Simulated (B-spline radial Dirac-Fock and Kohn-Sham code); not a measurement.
## Auger decay of the 4p3/2 hole in Rn³⁺

System: Rn³⁺, [Xe] 4f14 5d10 6s2 6p3.

Input file task.json (cfg lists n, l and occupation; rrms is the nuclear radius in fm):

```json
{"items": [{
  "Z": 86,
  "q": 3,
  "cfg": [[1, 0, 2], [2, 0, 2], [2, 1, 6], [3, 0, 2], [3, 1, 6], [3, 2, 10], [4, 0, 2], [4, 1, 6], [4, 2, 10], [4, 3, 14], [5, 0, 2], [5, 1, 6], [5, 2, 10], [6, 0, 2], [6, 1, 3]],
  "A": 222,
  "rrms": 5.6915,
  "do": ["binding", "quiet", "decay"],
  "holes": ["K", "L1", "L2", "L3", "M1", "M2", "M3", "M4", "M5", "N1", "N2", "N3", "N4", "N5", "N6", "N7"]
}]}
```

Run with: `python xray_run.py task.json out`

These are calculated numbers from a B-spline atomic structure program; the model is independent-particle radiative and Coulomb Auger rates from relativistic LDA hole-state orbitals, with Dirac-Fock energies. Kinetic energies are configuration averages from the vacuum level; the two-hole energies are estimated from single-hole states.

```
transition  kinetic energy (eV)  width (meV)  share (%)
   N3-N4O2                    –          163        1.9
   N3-N5O2                    –         1090       13.0
   N3-N4O3                40.78          472        5.6
   N3-N5O3                70.24         1300       15.5
   N3-N4O4                124.0          147        1.7
   N3-N4O5                128.5          237        2.8
   N3-N5O4                152.9         1040       12.4
   N3-N5O5                158.0         1250       14.9
   N3-N5P1                191.5          179        2.1
   N3-N5P2                206.5         80.6        1.0
   N3-N5P3                211.9         92.9        1.1
   N3-N6N7                267.8         82.5        1.0
   N3-N7N7                275.6         45.7        0.5
   N3-N6O1                286.9         72.7        0.9
   N3-N7O1                293.7          165        2.0
   N3-N7O2                    –          139        1.6
   N3-N6O3                375.9          475        5.6
   N3-N7O3                382.8          579        6.9
   N3-O2O3                    –         45.0        0.5
   N3-N6O5                463.6         74.7        0.9
   N3-N7O5                470.5         94.9        1.1
   N3-O3O3                480.0         58.5        0.7
   N3-O3O4                561.9         63.5        0.8
   N3-O3O5                567.6         85.3        1.0
```

A dash stands for an energy that rests on an unreliable hole state.

Coster-Kronig rates are the weakest part of this model and often come out 1.5 to 2.5 times too large. The listed channels hold 96 % of the non-radiative rate. Summed by principal shells, of 8.41 eV in all: NNO 87.7 %, NNP 6.3 %, NOO 3.9 %, NNN 1.6 %, NOP 0.4 %.
